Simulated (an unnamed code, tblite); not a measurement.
Removing and adding an electron: Cu(C2H4)2 (C4H8Cu). Charge 0, multiplicity 2. Geometry: B3LYP-D4/def2-SVP. The unnamed code, gas phase; energy differences of separate SCF runs; the oxidised species is a singlet (the triplet lies 3.41 eV higher at PBE0-D4/def2-TZVP); the reduced species is a singlet (the triplet lies 1.39 eV higher at PBE0-D4/def2-TZVPD).

```xyz
13

Cu    0.000   -0.001    0.000
C     1.980    0.311    0.407
C     1.790   -0.981   -0.131
H     2.348    1.129   -0.221
H     2.103    0.453    1.486
H     1.764   -1.859    0.522
H     2.009   -1.183   -1.185
C    -1.980   -0.311   -0.407
C    -1.790    0.981    0.132
H    -2.104   -0.452   -1.486
H    -2.349   -1.128    0.221
H    -2.008    1.183    1.186
H    -1.763    1.859   -0.521
```

The xTB rows come from tblite.

Task: Estimate orbital energies and vertical ionisation energies and electron affinities at: GFN1-xTB; GFN2-xTB; PBE-D4/def2-TZVP; PBE-D4/def2-TZVPD; r2SCAN-D4/def2-TZVP; r2SCAN-D4/def2-TZVPD; PBE0-D4/def2-TZVP; PBE0-D4/def2-TZVPD.

Result: 
| level | −HOMO (eV) | vertical IE (eV) | −LUMO (eV) | vertical EA (eV) | HOMO–LUMO gap (eV) | IE − EA (eV) | remarks |
| --- | --- | --- | --- | --- | --- | --- | --- |
| GFN1-xTB | – | 11.49 | – | 5.80 | – | 5.69 | – |
| GFN2-xTB | – | 10.08 | – | 4.55 | – | 5.53 | – |
| PBE-D4/def2-TZVP | 3.39 | 6.09 | 2.76 | – | 0.63 | – | – |
| PBE-D4/def2-TZVPD | 3.44 | – | 2.82 | 0.40 | 0.62 | – | HOMO above zero (-1 singlet) |
| r2SCAN-D4/def2-TZVP | 3.56 | 6.09 | 2.49 | – | 1.06 | – | – |
| r2SCAN-D4/def2-TZVPD | 3.59 | – | 2.54 | 0.25 | 1.05 | – | HOMO above zero (-1 singlet) |
| PBE0-D4/def2-TZVP | 4.10 | 5.96 | 1.76 | – | 2.34 | – | – |
| PBE0-D4/def2-TZVPD | 4.14 | – | 1.83 | 0.21 | 2.31 | – | HOMO above zero (-1 singlet) |

   A HOMO above zero means that the electron is unbound at that level or that self-interaction error raises the level; the energy of removing that electron tells which. HOMO and LUMO are the levels of the spin that leaves or enters (xTB has no such levels and no spin-polarisation term). Other spin states of the ions may lie lower, which would lower the ionisation energy or raise the affinity. Raw xTB energy differences between charge states are shifted by several eV; the methods need an empirical correction for them.

Wall-clock times with 13 atoms in the input: PBE-D4/def2-TZVP single point in the unnamed code (2 runs), 2.6 to 4.3 s each on 4 threads; PBE-D4/def2-TZVPD single point in the unnamed code (2 runs), 4 to 7 s each on 4 threads; PBE0-D4/def2-TZVP single point in the unnamed code (2 runs), 3.9 to 9.5 s each on 4 threads; r2SCAN-D4/def2-TZVP single point in the unnamed code (2 runs), 6 to 11 s each on 4 threads; PBE0-D4/def2-TZVPD single point in the unnamed code (2 runs), 6 to 12 s each on 4 threads; r2SCAN-D4/def2-TZVPD single point in the unnamed code (2 runs), 9 to 15 s each on 4 threads. They ran on Arm Neoverse V1. The hosts were shared with other jobs. The unnamed code was a development build.
